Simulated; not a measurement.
Values are calculated unless marked as measured or tabulated.
Bk33+, configuration [Kr] 4d10 4f14 5s2 5p2. Level of theory: scalar-relativistic Kohn-Sham, BLYP, spin-polarised, spherical densities, finite nucleus; open shells are filled with parallel spins first (spin-orbit coupling, left out, can overturn this in heavy ions); Fermi nuclear charge, rms radius 5.82 fm (estimated from 0.836 A^(1/3) + 0.57 fm) (a radial shooting solver on a logarithmic mesh with Libxc functionals).

Radial electron density D(r) = 4 pi r^2 rho(r):

```
   r/bohr * D(r) (the largest magnitude, 189, reaches the edge; | marks zero)
0.0006734 |    *
0.0008769 |      *
 0.001133 |         *
 0.001475 |            *
 0.001921 |                 *
 0.002501 |                      *
 0.003256 |                            *
  0.00424 |                                  *
 0.005477 |                                      *
 0.007132 |                                        *
 0.009287 |                                        *
  0.01209 |                                     *
  0.01575 |                                   *
   0.0205 |                                      *
  0.02649 |                                              *
  0.03449 |                                                      *
  0.04491 |                                                      *
  0.05848 |                                              *
  0.07614 |                                            *
  0.09915 |                                                    *
   0.1281 |                                                   *
   0.1668 |                                     *
   0.2172 |                                  *
   0.2828 |                                     *
   0.3682 |                          *
   0.4756 |           *
   0.6193 |    *
   0.8064 |*
     1.05 *
    1.367 *
```

D(r) has 4 maxima, at r = 0.00766, 0.0392, 0.111, 0.272 bohr, and minima at 0.0159, 0.0697, 0.197 bohr, inside which lie 1.82, 10.80, 30.51 electrons.

The calculation behind this needed 0.28 s on one thread (processor not recorded).
